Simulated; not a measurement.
Results of a calculation; reference values are marked as such.
Ionisation ladder of europium, from Eu44+ to Eu62+. Each ion is in the ground configuration listed by NIST, and IE = E(next ion) - E(this ion), with E = 0 for the bare nucleus. Code: a radial shooting solver on a logarithmic mesh with Libxc functionals. Model: Dirac Kohn-Sham, PBE, spin-unpolarised, spherical densities, finite nucleus; open shells fill j = l - 1/2 first; Fermi nuclear charge, rms radius 5.1115 fm.

| species | configuration | E (hartree) | IE, Delta-SCF (eV) | <r> HOMO (bohr) | IE, NIST (eV) | kind | error (eV) |
|---|---|---|---|---|---|---|---|
| Eu44+ | [Ar] 3d1 | -9170.5520 | 3512.1 | 0.199 | 3510 | theory | +2.1 |
| Eu45+ | [Ar] | -9041.4862 | 3829.6 | 0.228 | 3823 | theory | +6.6 |
| Eu46+ | [Ne] 3s2 3p5 | -8900.7525 | 3931.1 | 0.227 | 3921 | theory | +10.1 |
| Eu47+ | [Ne] 3s2 3p4 | -8756.2888 | 4033.0 | 0.226 | 4031 | theory | +2.0 |
| Eu48+ | [Ne] 3s2 3p3 | -8608.0770 | 4135.4 | 0.224 | 4131 | theory | +4.4 |
| Eu49+ | [Ne] 3s2 3p2 | -8456.1036 | 4413.2 | 0.213 | 4400 | theory | +13.2 |
| Eu50+ | [Ne] 3s2 3p1 | -8293.9215 | 4520.7 | 0.212 | 4513 | theory | +7.7 |
| Eu51+ | [Ne] 3s2 | -8127.7901 | 4747.9 | 0.224 | 4729 | theory | +18.9 |
| Eu52+ | [Ne] 3s1 | -7953.3076 | 4847.8 | 0.223 | 4838 | theory | +9.8 |
| Eu53+ | [Ne] | -7775.1539 | 10899.7 | 0.0839 | 10880 | theory | +19.7 |
| Eu54+ | [He] 2s2 2p5 | -7374.5986 | 11179.2 | 0.0833 | 11153 | theory | +26.2 |
| Eu55+ | [He] 2s2 2p4 | -6963.7700 | 11460.6 | 0.0827 | 11457 | theory | +3.6 |
| Eu56+ | [He] 2s2 2p3 | -6542.6024 | 11743.3 | 0.0821 | 11739 | theory | +4.3 |
| Eu57+ | [He] 2s2 2p2 | -6111.0442 | 12756.7 | 0.0754 | 12718 | theory | +38.7 |
| Eu58+ | [He] 2s2 2p1 | -5642.2453 | 13064.3 | 0.0749 | 13050 | theory | +14.3 |
| Eu59+ | [He] 2s2 | -5162.1407 | 13509.0 | 0.0899 | 13462 | theory | +47.0 |
| Eu60+ | [He] 2s1 | -4665.6926 | 13749.4 | 0.0895 | 13738.6 | theory | +10.8 |
| Eu61+ | [He] | -4160.4120 | 56120 | 0.0222 | 55865.9 | theory | +254.5 |
| Eu62+ | 1s1 | -2098.0242 | 57090 | 0.0221 | 57120.6 | theory | -30.5 |

Reference values: NIST Atomic Spectra Database (exp. = measured, semi-emp. = semi-empirical, theory = theoretical value adopted there). The ionisation energy per charge of the ion left behind rises most, in proportion, at Eu61+ ([He]), from 225.40 to 905.17 eV. Spin polarisation and multiplet splitting are left out, so open shells lie too high by an amount that depends on their filling.

Beside tabulated values, note that spin-unpolarised runs miss the spin-polarisation part of the exchange energy of open shells.

Timing: 19 timed runs behind this took 0.02 to 0.07 s of wall time each (median 0.04 s), on one thread (processor not recorded).
